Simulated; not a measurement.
Reaction (cleavage of the B–Zn bond): `[BH2][Zn][CH2]C` + `O[Si](O)(O)O` → `BO[Si](O)(O)O` + `C[CH2][ZnH]`

Computed with an electronic-structure code on PBE0-D4/def2-TZVP structures; ΔE is electronic, products minus reactants. CCSD(T)/CBS is the MP2 limit (def2-TZVPP, def2-QZVPP) plus CCSD(T) − MP2 in def2-TZVPP, frozen cores. This one scheme is used for every species. Scalar relativity is left out up to krypton. Each species was taken in one conformer, which may not be the lowest.

```json
{"level": "HF/def2-TZVPP", "ΔE (kJ/mol)": "-167.8"}
{"level": "CCSD/def2-TZVPP", "ΔE (kJ/mol)": "-156.8"}
{"level": "CCSD(T)/def2-TZVPP", "ΔE (kJ/mol)": "-157.1"}
{"level": "HF/def2-QZVPP", "ΔE (kJ/mol)": "-169.2"}
```

What does CCSD(T)/CBS give? (Best estimate.)

The calculation gave: -153.3 kJ/mol. The listed levels differ from it by -14.5, -3.5, -3.8, -15.9 kJ/mol.

Largest T1 diagnostic among the species: 0.013.

The D4 term adds −4.7 kJ/mol with B3LYP and −2.6 kJ/mol with PBE0; it sums over pairs of atoms, weighted by their polarisabilities, and B3LYP, whose exchange is more repulsive, gets the larger term. In def2-TZVPP, CCSD(T) changes the Hartree–Fock value by +10.7 kJ/mol (the triples alone add −0.4 kJ/mol) and MP2 changes it by +8.2 kJ/mol.

B3LYP here is the variant with VWN-RPA as its local correlation; programs differ in this.

CCSD(T)/CBS has its own doubt, a few kJ/mol, so smaller differences from it don't rank the levels.

Wall-clock times of runs on species here (9 to 11 atoms): PBE0-D4/def2-TZVPP single point (4 runs), 2 to 5 s each; PBE0-D4/def2-TZVP vibrational analysis (3 runs), 71 s to 4.1 min each. They ran on 2 to 4 threads of Arm Neoverse V1 or Arm Neoverse V2 (where recorded). Some hosts were shared, and the program was a development build.
